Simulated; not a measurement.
`C[B](C)[AlH2]` + `NCS` → `[AlH2][NH]CS` + `CBC`  (cleavage of the Al–B bond)

Isolated molecules relaxed with PBE0-D4/def2-TZVP; ΔE leaves out vibrations. CBS: MP2 limit from def2 TZ/QZ plus the TZ coupled-cluster correction, frozen cores. DFT in def2-TZVPP. B3LYP here is the variant with VWN-RPA as its local correlation; programs differ in this. HSE06 is defined as in plane-wave codes. One conformer a species, not always the lowest.

| level | ΔE (kcal/mol) | difference from CCSD(T)/CBS |
| --- | --- | --- |
| LDA (SPW92) | -33.8 | 1.4 |
| PBE-D4 | -32.6 | 2.6 |
| revPBE-D4 | -32.5 | 2.7 |
| BLYP-D4 | -36.1 | -0.9 |
| r2SCAN-D4 | -35.9 | -0.7 |
| B97M-V | -36.1 | -0.9 |
| PBE0-D4 | -33.0 | 2.2 |
| B3LYP-D4 | -36.2 | -1.0 |
| r2SCANh-D4 | -35.8 | -0.6 |
| r2SCAN0-D4 | -35.6 | -0.4 |
| BHLYP-D4 | -36.8 | -1.6 |
| CAM-B3LYP-D4 | -36.9 | -1.7 |
| ωB97X-V | -34.8 | 0.4 |
| ωB97M-V | -35.9 | -0.7 |
| B2PLYP | -37.0 | -1.8 |
| PBE-QIDH | -35.0 | 0.2 |
| revPBE | -31.9 | 3.3 |
| BLYP | -35.8 | -0.6 |
| r2SCAN | -35.8 | -0.6 |
| PBE0 | -32.9 | 2.3 |
| B3LYP | -36.0 | -0.8 |
| r2SCANh | -35.8 | -0.6 |
| r2SCAN0 | -35.6 | -0.4 |
| HSE06 | -32.9 | 2.3 |
| BHLYP | -36.8 | -1.6 |
| CAM-B3LYP | -36.8 | -1.6 |
| LC-ωPBE | -34.0 | 1.2 |
| HF/def2-SVP | -37.0 | -1.8 |
| MP2/def2-SVP | -38.4 | -3.2 |
| CCSD/def2-SVP | -36.2 | -1.0 |
| CCSD(T)/def2-SVP | -36.3 | -1.1 |
| HF/def2-TZVPP | -36.8 | -1.6 |
| MP2/def2-TZVPP | -37.9 | -2.7 |
| SCS-MP2/def2-TZVPP | -37.5 | -2.3 |
| CCSD/def2-TZVPP | -35.5 | -0.3 |
| CCSD(T)/def2-TZVPP | -35.6 | -0.4 |
| HF/def2-QZVPP | -36.9 | -1.7 |
| MP2/def2-QZVPP | -37.7 | -2.5 |
| HF/CBS(def2) | -37.0 | -1.8 |
| MP2/CBS(def2) | -37.5 | -2.3 |
| CCSD(T)/CBS | -35.2 | 0 |

Largest T1 diagnostic among the species: 0.012.

At CCSD(T), def2-SVP lies −1.1 kcal/mol from the extrapolated value and def2-TZVPP −0.4 kcal/mol. From BLYP to BHLYP (50 % exact exchange), in def2-TZVPP and without D4, ΔE moves by −1.0 kcal/mol.

CCSD(T)/CBS has its own doubt, a few kJ/mol and more with outer-core shells, so smaller differences from it don't rank the levels.

Wall-clock times of runs on species here (8 to 12 atoms): BLYP-D4/def2-TZVPP single point (4 runs), 1.4 to 3.2 s each; LC-wPBE/def2-TZVPP single point (3 runs), 1.6 to 4.2 s each; CAM-B3LYP-D4/def2-TZVPP single point (4 runs), 1.9 to 5 s each; r2SCANh-D4/def2-TZVPP single point (4 runs), 3.3 to 7.5 s each; wB97M-V/def2-TZVPP single point (4 runs), 7 to 19 s each; PBE0-D4/def2-TZVP vibrational analysis (4 runs), 53 s to 3.7 min each. They ran on 2 threads of various AMD EPYC and Arm Neoverse processors (where recorded). Some hosts were shared, so the times are rough. The program was a development build.
